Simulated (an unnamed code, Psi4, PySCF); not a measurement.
Relaxed torsion scan: oxalic acid, C2H2O4, SMILES C(C(=O)O)(O)=O. Scanned: dihedral O1–C2–C4–O5; all other coordinates were relaxed at B3LYP-D3(BJ)/def2-SVP. Points at φ and −φ are mirror images.

Atom numbering (GFN2-xTB optimised geometry, Å):
```
8

O     -1.0107     0.8484    -1.1535
C     -0.7307     0.2481    -0.0078
O     -1.5016     0.1011     0.8968
C      0.7328    -0.2419     0.0106
O      1.0053    -0.8650     1.1459
O      1.5100    -0.0760    -0.8854
H     -1.9310     1.1610    -1.1720
H      1.9262    -1.1756     1.1654
```

Computed with: RHF/cc-pVTZ // B3LYP-D3(BJ)/def2-SVP (unnamed code); RHF/LANL2DZ = restricted Hartree-Fock/LANL2DZ // B3LYP-D3(BJ)/def2-SVP (PySCF); PBE/def2-TZVP // B3LYP-D3(BJ)/def2-SVP (Psi4).

Energies in kJ/mol, each method relative to its own lowest point.

```
φ / °  RHF/cc-pVTZ  RHF/LANL2DZ  PBE/def2-TZVP
-----  -----------  -----------  -------------
-150           0.0          1.4            0.3
-120           0.5          0.5            0.6
-90            1.3          0.2            1.0
-60            1.9          0.0            1.3
-30            2.9          2.2            1.5
0              3.6          3.7            1.6
30             2.9          2.2            1.5
60             1.9          0.0            1.3
90             1.3          0.2            1.0
120            0.5          0.5            0.6
150            0.0          1.4            0.3
180            0.0          2.7            0.0
```
